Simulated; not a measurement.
Task: Species: Po III. Configuration: [Xe] 4f14 5d8 6s2 6p4 (not the ground configuration). Calculated with a radial shooting solver on a logarithmic mesh with Libxc functionals: Dirac Kohn-Sham, PBEsol, spin-unpolarised, spherical densities, finite nucleus; open shells fill j = l - 1/2 first; Fermi nuclear charge, rms radius 5.5628 fm. Some entries of the table are withheld. Estimate them.

| orbital | occ. | eigenvalue (hartree) | <r^2> (bohr^2) |
|---|---|---|---|
| 1s1/2 | 2 | -3418.974 | 0.0003359 |
| 2s1/2 | 2 | -617.5290 | 0.005022 |
| 2p1/2 | 2 | -593.9967 | 0.003518 |
| 2p3/2 | 4 | -503.7867 | 0.004696 |
| 3s1/2 | 2 | -150.7262 | (1) |
| 3p1/2 | 2 | -140.0010 | 0.02945 |
| 3p3/2 | 4 | -119.7343 | 0.03574 |
| 3d3/2 | 4 | -102.0835 | (2) |
| 3d5/2 | 6 | -97.80145 | (3) |
| 4s1/2 | 2 | -35.91482 | 0.1547 |
| 4p1/2 | 2 | -31.21687 | 0.1563 |
| 4p3/2 | 4 | -26.18385 | 0.1867 |
| 4d3/2 | 4 | -18.52212 | 0.1921 |
| 4d5/2 | 6 | -17.58247 | 0.2024 |
| 4f5/2 | 6 | (4) | 0.2155 |
| 5s1/2 | 2 | -7.39527 | 0.7266 |
| 4f7/2 | 8 | (5) | 0.2215 |
| 5p1/2 | 2 | -5.72505 | 0.8169 |
| 5p3/2 | 4 | -4.70197 | 0.9848 |
| 5d3/2 | 4 | -2.30641 | 1.415 |
| 5d5/2 | 4 | -2.16875 | 1.503 |
| 6s1/2 | 2 | -1.40649 | 3.972 |
| 6p1/2 | 2 | -0.98861 | (6) |
| 6p3/2 | 2 | -0.84532 | (7) |

Result: 
(1) 3s1/2 <r^2> (bohr^2): 0.03251
(2) 3d3/2 <r^2> (bohr^2): 0.02716
(3) 3d5/2 <r^2> (bohr^2): 0.02885
(4) 4f5/2 eigenvalue (hartree): -7.61216
(5) 4f7/2 eigenvalue (hartree): -7.39202
(6) 6p1/2 <r^2> (bohr^2): 5.235
(7) 6p3/2 <r^2> (bohr^2): 6.402

Time and hardware: the calculation behind this needed 0.18 s (wall time) on one thread (processor not recorded).
